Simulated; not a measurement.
Ligand exchange: C2H3F + GeH2(CH3)I → C2H3I + GeH2(CH3)F

Species: C2H3F `C=CF`, singlet; GeH2(CH3)I, singlet; C2H3I `C=CI`, singlet; GeH2(CH3)F, singlet. The partners trade F for I: C–F and Ge–I bonds give way to C–I and Ge–F.

Shapes, held fixed at every level: PBE0-D4/def2-TZVP. Programs: an electronic-structure code. The zero-point and thermal change to 298 K, harmonic and unscaled (PBE0-D4/def2-TZVP), is -2.9 kJ/mol.

| level | kind | ΔH(298 K) (kJ/mol) | less CCSD(T)/def2-TZVPP | core time (sum over the molecules) |
| --- | --- | --- | --- | --- |
| B3LYP-D4/def2-TZVPP | global hybrid | +1.2 | +8.9 | 25 s |
| PBE0-D4/def2-TZVPP | global hybrid | +9.6 | +17.3 | 19 s |
| wB97M-V/def2-TZVPP | range-separated hybrid | +3.2 | +10.9 | 72 s |
| wB97X-V/def2-TZVPP | range-separated hybrid | +2.1 | +9.8 | 51 s |
| MP2/def2-TZVPP | perturbation theory | -12.2 | -4.5 | – |
| CCSD(T)/def2-SVP | coupled cluster or CI | +7.8 | +15.5 | 28 s |
| CCSD/def2-SVP | coupled cluster or CI | +9.1 | +16.8 | – |
| CCSD(T)/def2-TZVPP | coupled cluster or CI | -7.7 | 0.0 | 7.9 min |

The highest level, CCSD(T)/def2-TZVPP, gives ΔH(298 K) = -7.7 kJ/mol; the levels span -12.2 to +9.6. They disagree on the sign: 6 of 8 are positive. The column of differences is taken from that level and isn't an error. No measured value is set beside it here. For atoms past krypton def2 sets carry core potentials with scalar relativity. Relativity is left out for Ge. Outer-core shells of Ge, I are correlated, in sets that cover them unevenly. Core time is wall time times threads, on shared x86 and Arm servers, and rough.

Time and hardware: 28 timed runs behind this (inputs of 6 to 8 atoms) needed 0.65 to 66 s of wall time each (median 3.3 s), on 2 to 4 threads of Arm Neoverse V1 or Intel Xeon 6975P-C (where recorded). Of these: PBE0-D4/def2-TZVPP single point (4 runs), 1.1 to 2.1 s each; PBE0-D4/def2-TZVP vibrational analysis (4 runs), 30 to 66 s each. Each time covers all that its run computed. Some hosts were shared with other jobs. The program was a development build.
